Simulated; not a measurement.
The numbers below are computed, except where a source is named.
Coulomb parameter of the 4d shell of the molybdenum ion Mo3+ in the model configuration [Kr] 4d2 5s1, as a second difference U = [E(n + 1) + E(n - 1) - 2 E(n)] / (1)^2 with all orbitals relaxed. "Bare": the charge of the atom changes with n. "Screened": the 5s shell takes up the change at fixed total charge, which measures U(4d,4d) + U(5s,5s) - 2 U(4d,5s). Level of theory: scalar-relativistic Kohn-Sham, BLYP, spin-unpolarised, spherical densities, finite nucleus; Fermi nuclear charge, rms radius 4.4091 fm (a radial shooting solver on a logarithmic mesh with Libxc functionals). Estimate both.

Answer. U(bare) = 13.119 eV, U(screened by 5s) = 1.749 eV, against the Slater integral F0(4d,4d) = 15.729 eV with frozen orbitals.

Run times: 5 timed runs behind this needed 0.14 to 0.15 s of wall time each (median 0.15 s), on one thread (processor not recorded).
